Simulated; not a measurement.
`ClC[BH][GeH3]` → `BCCl` + `[GeH2]`  (germylene loss)

Calculated with an electronic-structure code (gas phase, PBE0-D4/def2-TZVP geometries, no zero-point term in ΔE). CCSD(T)/CBS is the MP2 limit (def2-TZVPP, def2-QZVPP) plus CCSD(T) − MP2 in def2-TZVPP, frozen cores. DFT in def2-TZVPP. B3LYP here is the variant with VWN-RPA as its local correlation; programs differ in this. HSE06 is defined as in plane-wave codes. For Ge outer-core shells are correlated without core-valence functions, which leaves a few kJ/mol of doubt a bond. Scalar relativity is left out up to krypton. One conformer a species, not always the lowest. Close contacts that the SMILES don't draw, and that count in the energies: B···Cl 2.16 Å in `ClC[BH][GeH3]`.

(1) Is it downhill or uphill in electronic energy at CCSD(T)/CBS, and by how much? (Estimate.)

(2) What do these levels give: PBE0-D4, r2SCAN0-D4, HSE06-D4, BHLYP-D4, PBE-QIDH, revPBE, B3LYP, CAM-B3LYP, MP2/def2-SVP, CCSD(T)/def2-SVP, MP2/def2-TZVPP, CCSD(T)/def2-TZVPP? (Best estimate.)

Largest T1 diagnostic among the species: 0.012.

Answers

(1) The program gave: Uphill: ΔE = +177.6 kJ/mol.

(2) The program gave: PBE0-D4 188.2, r2SCAN0-D4 191.6, HSE06-D4 188.1, BHLYP-D4 156.7, PBE-QIDH 195.8, revPBE 155.0, B3LYP 138.9, CAM-B3LYP 152.7, MP2/def2-SVP 188.6, CCSD(T)/def2-SVP 171.3, MP2/def2-TZVPP 198.6, CCSD(T)/def2-TZVPP 181.6 kJ/mol.

Leaving LDA and LC-ωPBE aside and taking each functional with its dispersion term where it has one, the values, not all of them listed here, spread over 49.0 kJ/mol, from BLYP-D4 to PBE-QIDH. LDA lies +53.8 kJ/mol from PBE without D4. From PBE to PBE0 (25 % exact exchange), in def2-TZVPP and without D4, ΔE moves by +3.9 kJ/mol. In def2-TZVPP, CCSD(T) changes the Hartree–Fock value by +69.1 kJ/mol (the triples alone add +11.4 kJ/mol) and MP2 changes it by +86.1 kJ/mol.

Wall times of runs on species here (3 to 10 atoms): CCSD(T)/def2-SVP single point (3 runs), 0.55 to 2.8 s each; LC-wPBE/def2-TZVPP single point (2 runs), 1.4 to 1.9 s each; MP2/def2-QZVPP single point (2 runs), 8.5 to 13 s each; PBE0-D4/def2-TZVP vibrational analysis (3 runs), 3 to 73 s each. They ran on 2 to 4 threads of Arm Neoverse V1 or Intel Xeon 6975P-C (where recorded). Some hosts were shared with other jobs. The program was a development build.
